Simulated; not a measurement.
Ideal-gas functions of `F[SiH](F)S[SiH](Cl)Cl` at 800 K and 1 bar, from a frequency run at PBE0-D4/def2-TZVP.

Molar mass 199.16 g/mol, point group C1 (symmetry number 1), electronic degeneracy 1, moments of inertia 329.719, 778.857, 955.218 u Å². Harmonic wavenumbers (cm⁻¹, unscaled): 21, 30, 78, 145, 164, 217, 237, 291, 358, 487, 532, 566, 599, 788, 795, 813, 831, 893, 960, 2284, 2307.

Use S(trans) = R[1.5 ln M + 2.5 ln T − 1.1517]; rotational temperatures θ = 24.2544 K / I; S(rot) = R[ln(√π/σ · √(T³/θAθBθC)) + 1.5]; for each mode x = 1.438777 ν̃/T, S = R[x/(eˣ − 1) − ln(1 − e⁻ˣ)] and H = RT x/(eˣ − 1); 1 cm⁻¹ = 0.0119627 kJ/mol; R = 8.31446 J/(mol·K).

Question: By hand: the entropy, in J/(mol·K).

Answer: Translation 195.4. Rotation: θ = 0.0736, 0.0311, 0.0254 K, giving 141.1. Vibration, mode by mode: 35.56, 32.59, 24.65, 19.51, 18.50, 16.19, 15.47, 13.79, 12.12, 9.68, 8.99, 8.52, 8.09, 6.08, 6.02, 5.86, 5.71, 5.21, 4.74, 0.71, 0.69, in all 258.7. Electronic 0.0. Sum 595.2 J/(mol·K).

Question: By hand: H − E and G − E in kJ/mol, counted from the electronic energy.

Answer: Zero-point energy ½ × 13396 × 0.0119627 = 80.1; thermal vibration 84.9; translation, rotation and pV give 4 RT = 26.6. H − E = 191.6 kJ/mol, and G − E = 191.6 − 800 × 595.2/1000 = -284.6 kJ/mol.

Vibration gives 43 % of the entropy, 112.3 J/(mol·K) of it from the modes under 150 cm⁻¹: soft modes count most, and the harmonic formula is weakest for them. The sum counts one conformer and one mirror image; others add a mixing term.

Wall times of runs on this molecule (9 atoms): PBE0-D4/def2-TZVP relaxation, 31 s; PBE0-D4/def2-TZVP vibrational analysis, 76 s. They ran on one NVIDIA H100 GPU, with 2 threads of AMD EPYC 7R13. The hosts and some GPUs were shared, so the times are rough. The program was a development build.
